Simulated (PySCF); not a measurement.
Isomers of C4H2F5N, one GFN2-xTB conformer each. Single-point energies are computed at PBE0/def2-SVPD (PySCF, gas phase, no added dispersion term), electronic only.

Question: Rank them by PBE0/def2-SVPD energy, lowest first (kJ/mol).
A. `[F:1][C:2]([F:3])([F:4])[C:5]([F:6])([F:7])[C@@H:8]1[CH:9]=[N:10]1` with C2–C5–C8–C9 33°
B. `[F:1][C:2]([F:3])([F:4])[C:5]([F:6])([F:7])[C:8]1=[N:9][CH2:10]1` with C2–C5–C8–N9 33°

Answer: A (0.0), B (15.6).

GFN2-xTB itself gives, in the same order: 0.0, 21.7. Both levels put the same isomer lowest.

Question: Which frontier levels, dipoles and rotational constants go with these structures?

Answer: 
```
                    SMILES  HOMO (eV, PBE0/def2-SVPD)  LUMO (eV)  dipole (D)     A, B, C (MHz)
FC(F)(F)C(F)(F)[C@@H]1C=N1                      -8.84      -1.53        3.08  1815, 1397, 1152
     FC(F)(F)C(F)(F)C1=NC1                      -8.80      -2.00        1.91  2039, 1142, 1006
```

Question: As an exercise, what shares would exp(−E/RT) give at 500 K from these electronic energies alone (no entropy, no degeneracies)?

Answer: RT = 4.157 kJ/mol: FC(F)(F)C(F)(F)[C@@H]1C=N1 97.7 %, FC(F)(F)C(F)(F)C1=NC1 2.3 %.

Run times: of two timed runs behind this (TDDFT PBE0/def2-SVPD; inputs of 12 atoms), the shorter took 52 s of wall time and the longer 53 s, on one thread of Intel Xeon Platinum 8259CL (where recorded). Some hosts were shared, so the times are rough.
